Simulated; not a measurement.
Results of a calculation; reference values are marked as such.
Species: neutral uranium. Configuration: [Rn] 5f3.5 6d1 7s1.5 (fractional occupations, a model configuration).

Level of theory: scalar-relativistic Kohn-Sham, BLYP, spin-polarised, spherical densities, point nucleus; open shells are filled with parallel spins first (spin-orbit coupling, left out, can overturn this in heavy ions) (a radial shooting solver on a logarithmic mesh with Libxc functionals).

Energy parts (eV):
| part | energy |
|---|---|
| total | -761384.60 |
| kinetic | 896727.46 |
| electron-nucleus | -1928773.20 |
| Hartree | 283539.72 |
| exchange-correlation | -12878.57 |

Orbitals (lengths in bohr, moments of r in powers of bohr; <r^-3> diverges for s and p1/2; r(90%) holds 90 % of the orbital's charge):
orbital,occ.,eigenvalue (eV),<r^-3>,r(90%),<r^4>,<1/r>
1s up,1,-116117.9,-,0.0253,1.950e-07,123.1
1s down,1,-116117.9,-,0.0253,1.950e-07,123.1
2s up,1,-21708.69,-,0.0895,0.00002673,28.98
2s down,1,-21708.67,-,0.0895,0.00002673,28.98
2p up,3,-18021.92,47550,0.0874,0.00002441,24.15
2p down,3,-18021.91,47550,0.0874,0.00002441,24.15
3s up,1,-5478.594,-,0.217,0.0009437,10.68
3s down,1,-5478.313,-,0.217,0.0009437,10.68
3p up,3,-4455.813,11530,0.228,0.001128,9.319
3p down,3,-4455.520,11530,0.228,0.001128,9.320
3d up,5,-3571.731,1281,0.214,0.0008711,8.647
3d down,5,-3571.500,1281,0.214,0.0008710,8.648
4s up,1,-1393.652,-,0.458,0.01910,4.657
4s down,1,-1393.454,-,0.458,0.01910,4.657
4p up,3,-1059.761,3031,0.498,0.02660,4.092
4p down,3,-1059.594,3031,0.498,0.02659,4.092
4d up,5,-724.8113,306.7,0.530,0.03348,3.697
4d down,5,-724.6296,306.6,0.530,0.03346,3.696
4f up,7,-369.7713,68.44,0.550,0.03879,3.352
4f down,7,-369.4894,68.44,0.550,0.03871,3.353
5s up,1,-307.7485,-,0.942,0.3470,2.096
5s down,1,-306.7790,-,0.940,0.3450,2.100
5p up,3,-204.7912,713.9,1.07,0.5761,1.806
5p down,3,-203.4963,718.0,1.07,0.5718,1.810
5d up,5,-96.8216,58.47,1.29,1.203,1.493
5d down,5,-95.1724,58.95,1.29,1.193,1.498
6s up,1,-46.5525,-,2.10,8.548,0.8922
6s down,1,-44.6412,-,2.11,8.690,0.8890
6p up,3,-22.1571,112.1,2.66,21.98,0.7032
6p down,3,-20.5130,109.4,2.69,22.93,0.6969
7s up,1,-3.9865,-,6.06,583.0,0.3034
7s down,0.5,-3.3026,-,6.43,738.1,0.2892
5f up,3.5,-1.9466,5.109,2.62,31.60,0.8826
6d up,1,-1.8825,3.196,5.56,442.0,0.3794
6d down,0,-0.9982,2.538,6.59,930.9,0.3432
5f down,0,-0.1721,4.899,2.89,108.7,0.8565

The highest occupied level is 6d up at -1.882 eV. Spin moment in Bohr magnetons: 5. The density falls to 0.001 e/bohr^3 at r = 5.27 bohr. Summed over all electrons, <r^2> = 102.4 bohr^2, which gives a Langevin (diamagnetic) susceptibility term of -81.1 x 10^-6 cm^3/mol.

The calculation behind this took 0.42 s (wall time) on one thread (processor not recorded).
